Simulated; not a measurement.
Values are calculated unless marked as measured or tabulated.
All-electron atom: Ds I in [Rn] 5f14 6d8.75 7s1.25 (fractional occupations, a model configuration). Level of theory: Dirac Kohn-Sham, LDA (Slater exchange, Perdew-Wang correlation), spin-unpolarised, spherical densities, finite nucleus; open shells fill j = l - 1/2 first; Fermi nuclear charge, rms radius 6.05 fm (estimated from 0.836 A^(1/3) + 0.57 fm) (a radial shooting solver on a logarithmic mesh with Libxc functionals).

Spin-orbit splittings of the eigenvalues, e(l+1/2) - e(l-1/2), with zeta = 2 splitting/(2l+1) and mean radii in bohr:

shell,occ.,splitting (eV),zeta (eV),<r> j=l-1/2,<r> j=l+1/2
2p,6,9774,6516,0.03254,0.04557
3p,6,2352,1568,0.1021,0.1253
3d,10,411.7,164.7,0.1069,0.1133
4p,6,665.1,443.4,0.2324,0.2752
4d,10,109.6,43.84,0.2668,0.2783
4f,14,32.00,9.142,0.2577,0.2631
5p,6,188.3,125.5,0.4787,0.5641
5d,10,26.92,10.77,0.5996,0.6259
5f,14,5.370,1.534,0.7451,0.7639
6p,6,36.72,24.48,1.051,1.298
6d,8.75,2.442,0.9769,1.832,2.023

Run time: the calculation behind this took 0.29 s on one thread (processor not recorded).
